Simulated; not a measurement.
Values are calculated unless marked as measured or tabulated.
All-electron atom: Ac XV in [Xe] 4f14 5d7. Code: a radial shooting solver on a logarithmic mesh with Libxc functionals. Model: non-relativistic Kohn-Sham, TPSS, spin-polarised, spherical densities, point nucleus; open shells are filled with parallel spins first (spin-orbit coupling, left out, can overturn this in heavy ions); meta-GGA in the generalised Kohn-Sham scheme; relativity is left out, which matters for an element this heavy.

Unscreened Slater integrals over Kohn-Sham orbitals (cm^-1). They are taken over the spin-up orbitals. Empty in this configuration: 6s.

\begin{tabular}{lr}
integral & value \\ \hline
F0(5d,5d) & 221950 \\
F2(5d,5d) & 119250 \\
F4(5d,5d) & 82012 \\
F0(5d,5p) & 231140 \\
F2(5d,5p) & 124050 \\
G1(5d,5p) & 157120 \\
G3(5d,5p) & 100100 \\
F0(5d,5s) & 234910 \\
G2(5d,5s) & 121770 \\
F0(5d,6s) & 158610 \\
G2(5d,6s) & 20143 \\
F0(5p,5p) & 241930 \\
F2(5p,5p) & 131810 \\
F0(5p,5s) & 246400 \\
G1(5p,5s) & 172030 \\
F0(5p,6s) & 161400 \\
G1(5p,6s) & 14794 \\
F0(5s,5s) & 251230 \\
F0(5s,6s) & 162540 \\
G0(5s,6s) & 10339 \\
F0(6s,6s) & 135410 \\
\end{tabular}

Derived for the open shells (J is the average intra-shell exchange parameter used in DFT+U). 5d: Racah B = F2/49 - 5 F4/441 = 1504 cm^-1, C = 35 F4/441 = 6509 cm^-1, C/B = 4.33, F4/F2 = 0.688, J = (F2 + F4)/14 = 14380 cm^-1.

Time and hardware: the run behind this took 0.23 s on one thread (processor not recorded).
